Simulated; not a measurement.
Total energies of CH5FN2W (`[CH3][W](=[NH])(=[NH])[F]`).

```xyz
10

C    -0.600   -0.840   -1.088
W     0.653    0.206    0.256
N     0.153    1.865    0.055
N     0.189   -0.434    1.811
F     2.471   -0.062   -0.133
H    -1.657   -0.689   -0.868
H    -0.405   -0.487   -2.105
H    -0.382   -1.910   -1.020
H    -0.236    2.748    0.346
H    -0.186   -0.395    2.746
```

The species carries charge 0 and has multiplicity 1. Correlated methods include outer-core shells of W, which these sets cover unevenly. W takes the def2 core potential. The structure was optimised at the PBE0-D4/def2-TZVP level. It is one conformer, not always the lowest. Basis def2-TZVPP, the Gaussian-basis code of the program.

RPA on PBE orbitals: Hartree–Fock energy of these orbitals -315.60686 Eh, correlation -1.99990 Eh (frozen core).

```csv
functional,energy without D4 (Eh),D4 term (kJ/mol)
LDA (SPW92),-315.78544,–
PBE,-317.56178,-21.7
revPBE,-317.79291,-57.9
PBE0,-317.49837,-18.5
B3LYP,-317.81440,-35.1
r2SCANh,-317.66043,-5.6
r2SCAN0,-317.59374,-6.2
BHLYP,-317.50042,-29.1
LC-ωPBE,-317.64001,–
B2PLYP,-317.50238,–
```

(1) Give the same for BLYP, r2SCAN, B97M-V, HSE06 (plane-wave form), CAM-B3LYP, ωB97X-V, ωB97M-V, PBE-QIDH. (Estimate.)

B3LYP takes the VWN-RPA correlation (the form of Gaussian; ORCA's B3LYP/G). HSE06 is the plane-wave form, built on full-range PBE exchange. The double hybrids freeze the cores in their second-order part.

Answers

(1) Computed: 
| functional | energy without D4 (Eh) | D4 term (kJ/mol) |
| --- | --- | --- |
| BLYP | -317.72977 | -46.4 |
| r2SCAN | -317.70615 | -5.2 |
| B97M-V | -317.73317 | – |
| HSE06 (plane-wave form) | -317.48600 | -17.4 |
| CAM-B3LYP | -317.63490 | -18.9 |
| ωB97X-V | -317.65870 | – |
| ωB97M-V | -317.59589 | – |
| PBE-QIDH | -317.36846 | – |

LC-ωPBE has ω = 0.4 bohr⁻¹.

Wall times of runs on this molecule (10 atoms): LC-wPBE/def2-TZVPP single point, 3.2 s; PBE0-D4/def2-TZVPP single point, 3.5 s; wB97X-V/def2-TZVPP single point, 10 s; wB97M-V/def2-TZVPP single point, 14 s; PBE0-D4/def2-TZVP relaxation, 29 s; PBE0-D4/def2-TZVP vibrational analysis, 2.7 min. They ran on 4 threads of Arm Neoverse V1. The hosts were shared, so the times are rough. The program was a development build.
